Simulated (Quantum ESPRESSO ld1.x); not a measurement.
Values are calculated unless marked as measured or tabulated.
Np64+, 29 electrons, occupied as [Ar] 3d10 4s1 (the NIST ground configuration).

Code: ld1.x of Quantum ESPRESSO 7.5. Model: Dirac Kohn-Sham, LDA (Slater exchange, Perdew-Zunger correlation), spin-unpolarised, spherical densities, point nucleus.

Energy parts (eV):
total: -686684
kinetic: 866075
electron-nucleus: -1648768
Hartree: 104574
exchange-correlation: -8564

Orbitals (lengths in bohr, moments of r in powers of bohr; <r^-3> diverges for s and p1/2; r(max) is where P^2 peaks):
orbital,occ.,eigenvalue (eV),<r>,<r^-3>,r(max),small-component weight
1s1/2,2,-122971,0.01342,-,0.0079,1.31e-01
2s1/2,2,-26313.2,0.05544,-,0.048,3.10e-02
2p1/2,2,-25548.6,0.04482,-,0.035,3.11e-02
2p3/2,4,-21486.5,0.05512,36980,0.043,2.62e-02
3s1/2,2,-9443.71,0.1420,-,0.134,1.11e-02
3p1/2,2,-9109.45,0.1330,-,0.123,1.10e-02
3p3/2,4,-8125.25,0.1502,9737,0.140,9.65e-03
3d3/2,4,-7620.71,0.1289,1743,0.108,9.48e-03
3d5/2,6,-7418.01,0.1340,1335,0.112,9.14e-03
4s1/2,1,-4725.13,0.2788,-,0.279,5.22e-03

The highest occupied level is 4s1/2 at -4725.1 eV. Summed over all electrons, <r^2> = 0.5104 bohr^2, which gives a Langevin (diamagnetic) susceptibility term of -0.404 x 10^-6 cm^3/mol.

The run behind this took 1.2 s on one thread (processor not recorded).
